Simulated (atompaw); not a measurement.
## Cutoff test, europium, PAW (atompaw)

* Element: Eu
* Generator: atompaw 4.2.0.5
* Type: PAW
* Functional: LDA (PW92)
* Relativity: scalar-relativistic
* Frozen core: [Xe]
* Valence charge: 9
* Reference configuration: 4f7 5d0 6s1.5 6p0.5
* Partial waves: 6s (bound): rc 3.00 bohr; 6s channel at 4.9 Ry: rc 3.00 bohr; 6p (bound): rc 3.00 bohr; 6p channel at 4.8 Ry: rc 3.00 bohr; 5d (bound, empty): rc 3.00 bohr; 5d channel at 1.7 Ry: rc 3.00 bohr; 4f (bound): rc 0.70 bohr; 4f channel at 4.6 Ry: rc 0.70 bohr
* Local potential: troulliermartins scheme with l = 4 at 0 Ry, radius 2.45 bohr
* Core correction: smooth core density matched at 1.90 bohr
* Augmentation charge: besselshape compensation charge, radius 2.60 bohr; PAW radius 3.00 bohr; waves and projectors: custom polynom gramschmidtortho

The pseudo-atom Hamiltonian at the reference potential is diagonalised in spherical Bessel functions j_l(qr) that vanish at 20 bohr, with q² up to the cutoff. All-electron valence levels (Ry): 6s -0.3063, 6p -0.1154, 5d -0.1644, 4f -0.2647.

**Question.** How do the lowest levels (Ry) of each channel move with the cutoff, and are there ghosts?

**Answer.**

| cutoff (Ry) | s #1 | s #2 | s #3 | p #1 | p #2 | p #3 | d #1 | f #1 | Σ f·Δε (mRy) |
| --- | --- | --- | --- | --- | --- | --- | --- | --- | --- |
| 8 | -36.9095 | -0.3061 | -0.0174 | -1.2778 | -0.1152 | 0.0311 | -0.1623 | 0.0778 | 2391.3 |
| 18 | -43.2388 | -0.3063 | -0.0174 | -2.2700 | -0.1153 | 0.0310 | -0.1644 | 0.0778 | 2390.9 |
| 35 | -45.0842 | -0.3063 | -0.0174 | -2.2770 | -0.1153 | 0.0310 | -0.1644 | 0.0778 | 2390.7 |
| 55 | -45.0982 | -0.3063 | -0.0174 | -2.2771 | -0.1153 | 0.0310 | -0.1644 | 0.0778 | 2390.6 |
| 90 | -45.1004 | -0.3063 | -0.0174 | -2.2771 | -0.1153 | 0.0310 | -0.1644 | 0.0778 | 2390.4 |
| 140 | -45.1004 | -0.3063 | -0.0174 | -2.2771 | -0.1153 | 0.0310 | -0.1644 | 0.0769 | 2384.6 |
| 230 | -45.1005 | -0.3063 | -0.0174 | -2.2771 | -0.1153 | 0.0310 | -0.1644 | -0.2552 | 60.0 |
| 400 | -45.1005 | -0.3063 | -0.0174 | -2.2771 | -0.1153 | 0.0310 | -0.1644 | -0.2637 | 0.0 |

Result: ghost states, extra bound levels that the all-electron valence spectrum of the same l lacks: s at -613.6 eV, p at -31.0 eV (a true bound ghost makes a file unfit for plane-wave use); 10 mRy is reached at over 300 Ry and 1 mRy at over 300 Ry.

Time and hardware: the atompaw run behind this took 22 s of wall time on one thread (processor not recorded).
